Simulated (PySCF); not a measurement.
## How the method changes the constants of GaAt

State: ¹Σ⁺ (singlet), closed shell. Set-up: PySCF, scalar-relativistic core potentials, basis sets Ga def2-SVP, At def2-SVP with ECP60. De refers to Ga + At in their high-spin ground configurations, without counterpoise correction. A positive dipole means Ga(−)At(+).

```
      Level  Re (Å)  ωe (cm⁻¹)  De (eV)  μ (D)  CPU s a point (SCF and correlation, without the integrals)
        RHF   2.718        187     2.43  -2.90                                                        0.12
    RHF-MP2   2.678        199     3.37    n/a                                                        0.18
RHF-SCS-MP2   2.690        196     3.24    n/a                                                         n/a
   RHF-CCSD   2.691        196     3.18    n/a                                                         n/a
RHF-CCSD(T)   2.688        197     3.27    n/a                                                         1.8
        PBE   2.696        192     3.68  -2.07                                                        0.59
       PW91   2.694        192     3.72  -2.07                                                        0.46
     r²SCAN   2.673        198     3.58  -2.04                                                        0.77
    r²SCANh   2.669        199     3.53  -2.12                                                        0.89
       PBE0   2.678        197     3.55  -2.27                                                         1.4
    r²SCAN0   2.664        200     3.47  -2.23                                                        0.89
```

The bond length runs from 2.664 Å (r²SCAN0) to 2.718 Å (RHF). De spans 2.43 eV (RHF, mean field) to 3.72 eV (PW91, GGA). Correlation at CCSD(T) changes the Hartree–Fock bond energy by +0.84 eV; the triples alone change it by +0.09 eV.

Correlated steps freeze 13 core orbitals. Correlated levels converge slowly with the basis: in double zeta they bind strong bonds too weakly, by up to about 1 eV, and carry superposition errors of some tenths. These are scalar-relativistic numbers at best; spin–orbit coupling would shift them, the dissociation energy most. Where the molecule has an RHF reference, its open-shell atoms are computed with UHF.

The whole job (state search and all levels along the bond) took about 1.7 min on 1 thread of Intel Xeon Platinum 8259CL @ 2.50GHz (shared host), peak memory 0.72 GiB.
